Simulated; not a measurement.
Reactions of C$_{2}$H$_{5}$GaO (`C=[C](O)[GaH2]`).

Gas-phase electronic energies from the program, PBE0-D4/def2-TZVP geometries. CBS: MP2 limit from def2 TZ/QZ plus the TZ coupled-cluster correction, frozen cores. This one scheme is used for every species. Functionals use def2-TZVPP. For Br, Ga, Ge outer-core shells are correlated without core-valence functions, which leaves a few kJ/mol of doubt a bond. Scalar relativity is left out up to krypton. Each species was taken in one conformer, which may not be the lowest. Close contacts that the SMILES don't draw, and that count in the energies: O···B 1.68 Å in `BCO`.

| reaction | PBE0-D4 (kJ/mol) | PBE-D4 (kJ/mol) | MP2/CBS(def2) (kJ/mol) | HF/CBS(def2) (kJ/mol) | CCSD(T)/CBS(def2) (kJ/mol) |
| --- | --- | --- | --- | --- | --- |
| `C=[C](O)[GaH2]` + `BCO` → `[BH2][GaH2]` + `C=C(O)CO` | 16 | 23 | 29 | -14 | 19 |
| `C=[C](O)[GaH2]` + `C=[CH][GeH3]` → `[GaH2][GeH3]` + `C=CC(=C)O` | -70 | -68 | -50 | -61 | -52 |
| `C=[C](O)[GaH2]` + HBr → `C=C(O)Br` + `[GaH3]` | 49 | 49 | 57 | 50 | 60 |
| `C=[C](O)[GaH2]` + `BCl` → `C=C(O)BCl` + `[GaH3]` | -36 | -35 | -25 | -34 | -25 |
| `C=[C](O)[GaH2]` + `C[SiH](N)N` → `C[SiH](N)[GaH2]` + `C=C(N)O` | 60 | 59 | 94 | 81 | 88 |
| `C=[C](O)[GaH2]` + `[F][GaH2]` → `C=[C]([GaH2])[GaH][F]` + H₂O | -61 | -54 | -89 | -58 | -80 |

Largest T1 diagnostic: 0.014, for `[F][GaH2]`.

Wall-clock times of runs on species here (2 to 12 atoms): PBE-D4/def2-TZVPP single point (18 runs), 0.25 to 4 s each on 2 to 4 threads; PBE0-D4/def2-TZVP vibrational analysis (16 runs), 0.8 s to 2.8 min each on 2 to 4 threads, plus one NVIDIA H100 GPU for one of the runs. They ran on various AMD EPYC, Arm Neoverse and Intel Xeon processors (where recorded). Some hosts and some GPUs were shared, so the times are rough. The program was a development build.
